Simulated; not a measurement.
Consider the hydrogenolysis of the Si–C bond: `[AlH2][CH2][SiH2]CCl` + H₂ → `[AlH2][CH2][SiH3]` + `CCl`.

Isolated molecules relaxed with PBE0-D4/def2-TZVP; ΔE leaves out vibrations. CBS: MP2 limit from def2 TZ/QZ plus the TZ coupled-cluster correction, frozen cores. This one scheme is used for every species. DFT in def2-TZVPP. Each species was taken in one conformer, which may not be the lowest.

```csv
species,BHLYP energy (Eh)
`[AlH2][CH2][SiH2]CCl`,-1073.15488
H₂,-1.17003
`[AlH2][CH2][SiH3]`,-574.22921
`CCl`,-500.11136
```

Problem. Work out ΔE.

Solution. ΔE = (-574.22921) + (-500.11136) − (-1073.15488) − (-1.17003) = -0.01566 Eh = -41.1 kJ/mol. CCSD(T)/CBS gives -22.0 kJ/mol.

Largest T1 diagnostic among the species: 0.010.

In def2-TZVPP, CCSD(T) changes the Hartree–Fock value by +27.8 kJ/mol (the triples alone add +5.5 kJ/mol) and MP2 changes it by +34.4 kJ/mol. From BLYP to BHLYP (50 % exact exchange), in def2-TZVPP and without D4, ΔE moves by −3.7 kJ/mol.

Wall times of runs on species here: PBE0-D4/def2-TZVP vibrational analysis (4 runs), 0.15 s to 8.9 min each. They ran on 2 to 4 threads of AMD EPYC 7571 or Intel Xeon 6975P-C (where recorded). Some shared hosts; development build.
